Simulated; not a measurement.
Results of a calculation; reference values are marked as such.
The fermium ion Fm4+, 96 electrons, occupied as [Rn] 5f10. Level of theory: non-relativistic Kohn-Sham, LDA (Slater exchange, Perdew-Wang correlation), spin-polarised, spherical densities, point nucleus; open shells are filled with parallel spins first (spin-orbit coupling, left out, can overturn this in heavy ions); relativity is left out, which matters for an element this heavy (a radial shooting solver on a logarithmic mesh with Libxc functionals).

Unscreened Slater integrals over Kohn-Sham orbitals (hartree). They are taken over the spin-up orbitals. Empty in this configuration: 6d.

integral      value
F0(5f,5f)   0.94575
F2(5f,5f)   0.47792
F4(5f,5f)   0.31544
F6(5f,5f)   0.23296
F0(5f,6p)   0.66515
F2(5f,6p)   0.26409
G2(5f,6p)   0.13137
G4(5f,6p)   0.10359
F0(5f,6s)   0.71497
G3(5f,6s)   0.14589
F0(5f,6d)   0.54254
F2(5f,6d)   0.17233
F4(5f,6d)  0.088678
G1(5f,6d)  0.070767
G3(5f,6d)  0.060561
G5(5f,6d)  0.047902
F0(6p,6p)   0.56676
F2(6p,6p)   0.31272
F0(6p,6s)   0.59220
G1(6p,6s)   0.41100
F0(6p,6d)   0.49062
F2(6p,6d)   0.25458
G1(6p,6d)   0.30313
G3(6p,6d)   0.19148
F0(6s,6s)   0.62268
F0(6s,6d)   0.50492
G2(6s,6d)   0.21155
F0(6d,6d)   0.44256
F2(6d,6d)   0.24165
F4(6d,6d)   0.16387

Derived for the open shells (J is the average intra-shell exchange parameter used in DFT+U). 5f: F4/F2 = 0.660, F6/F2 = 0.487, J = (286 F2 + 195 F4 + 250 F6)/6435 = 0.03985 hartree.

Timing: the run behind this took 0.39 s of wall time on one thread of Arm Neoverse N1. The host was shared with other jobs, which can slow a run.
